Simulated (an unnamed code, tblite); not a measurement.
Removing an electron: Sn(NCO)H3 (CH₃NOSn). The state is a singlet with charge 0. Geometry: r2SCAN-D4/def2-SVP. The unnamed code, gas phase; energy differences of separate SCF runs; the oxidised species was run as a doublet alone.

```xyz
7

Sn   -0.986   -0.617    0.018
N     0.781    0.329   -0.321
C     1.713    1.051   -0.073
O     2.646    1.743    0.117
H    -0.802   -1.477    1.482
H    -1.180   -1.634   -1.334
H    -2.173    0.606    0.110
```

In the def2 sets Sn takes a core potential; there is no spin–orbit coupling. The xTB rows come from tblite.

(1) Estimate orbital energies and vertical ionisation energies at: GFN1-xTB; GFN2-xTB; PBE-D4/def2-TZVP; r2SCAN-D4/def2-TZVP; PBE0-D4/def2-TZVP.

Results:

(1) 
```json
{"level": "GFN1-xTB", "−HOMO (eV)": "12.24", "vertical IE (eV)": "15.67", "−LUMO (eV)": "6.14", "HOMO–LUMO gap (eV)": "6.10"}
{"level": "GFN2-xTB", "−HOMO (eV)": "11.70", "vertical IE (eV)": "14.91", "−LUMO (eV)": "6.33", "HOMO–LUMO gap (eV)": "5.37"}
{"level": "PBE-D4/def2-TZVP", "−HOMO (eV)": "6.76", "vertical IE (eV)": "10.03", "−LUMO (eV)": "1.48", "HOMO–LUMO gap (eV)": "5.28"}
{"level": "r2SCAN-D4/def2-TZVP", "−HOMO (eV)": "7.06", "vertical IE (eV)": "10.13", "−LUMO (eV)": "1.10", "HOMO–LUMO gap (eV)": "5.96"}
{"level": "PBE0-D4/def2-TZVP", "−HOMO (eV)": "8.13", "vertical IE (eV)": "10.30", "−LUMO (eV)": "0.71", "HOMO–LUMO gap (eV)": "7.43"}
```

Relaxing the oxidised species (r2SCAN-D4/def2-SVP) changes its energy by -0.13 eV at PBE-D4/def2-TZVP, so the adiabatic ionisation energy to this nearest minimum is 9.90 eV. At PBE0-D4/def2-TZVP it is 10.09 eV.   Raw xTB energy differences between charge states are shifted by several eV; the methods need an empirical correction for them.

Wall-clock times with 7 atoms in the input: PBE-D4/def2-TZVP single point in the unnamed code (3 runs), 1.3 to 6 s each on 2 threads; PBE0-D4/def2-TZVP single point in the unnamed code (2 runs), 2.1 to 9 s each on 2 threads; r2SCAN-D4/def2-TZVP single point in the unnamed code (2 runs), 3 to 11 s each on 2 threads. They ran on AMD EPYC 7R13. The times give a sense of scale, and aren't a controlled comparison. The hosts were shared with other jobs. The unnamed code was a development build.
